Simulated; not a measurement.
AlClH2OSSi (`O[SiH]1[S][Al]1[Cl]`). Charge 0, multiplicity 1.

```csv
atom,x (Å),y (Å),z (Å)
O1,1.364,-0.086,-1.513
Si2,0.741,-0.376,-0.022
S3,0.141,1.388,1.131
Al4,-1.426,-0.068,0.726
Cl5,-3.462,-0.139,1.146
H6,0.854,0.469,-2.106
H7,1.787,-1.188,0.638
```

Task: List the harmonic frequencies (cm⁻¹, unscaled) at PBE0-D4/def2-TZVP. (An estimate is asked.)

Result: The calculation gave: 91, 116, 185, 223, 300, 311, 387, 502, 657, 670, 782, 885, 924, 2245, 3912.

Task: Is this a minimum?

Result: Yes, all 15 modes are real.

Task: Give the ideal-gas thermochemistry at 298.15 K and 1 bar (rigid rotor, harmonic oscillator; point group C1, symmetry number 1).

Result: Zero-point energy 72.9 kJ/mol; H(298) − E = 94.3 kJ/mol; entropy 361.1 J/(mol·K), of which translation 170.5, rotation 120.9, vibration 69.7; G(298) − E = -13.3 kJ/mol. Modes under 100 cm⁻¹ are hindered rotations or soft bends, so the harmonic entropy is rough.

Task: And at 400, 500, 600, 800 and 1000 K?

Result: 
```json
{"T (K)": "400", "H − E (kJ/mol)": "105.7", "S (J/mol/K)": "393.7", "G − E (kJ/mol)": "-51.8"}
{"T (K)": "500", "H − E (kJ/mol)": "117.7", "S (J/mol/K)": "420.6", "G − E (kJ/mol)": "-92.6"}
{"T (K)": "600", "H − E (kJ/mol)": "130.4", "S (J/mol/K)": "443.7", "G − E (kJ/mol)": "-135.8"}
{"T (K)": "800", "H − E (kJ/mol)": "157.1", "S (J/mol/K)": "482.0", "G − E (kJ/mol)": "-228.5"}
{"T (K)": "1000", "H − E (kJ/mol)": "184.8", "S (J/mol/K)": "512.9", "G − E (kJ/mol)": "-328.1"}
```

Wall-clock times of runs on this molecule (7 atoms): PBE0-D4/def2-TZVP relaxation, 53 s; PBE0-D4/def2-TZVP vibrational analysis, 2.5 min. They ran on 2 threads of Arm Neoverse V2. The hosts were shared, and the program was a development build.
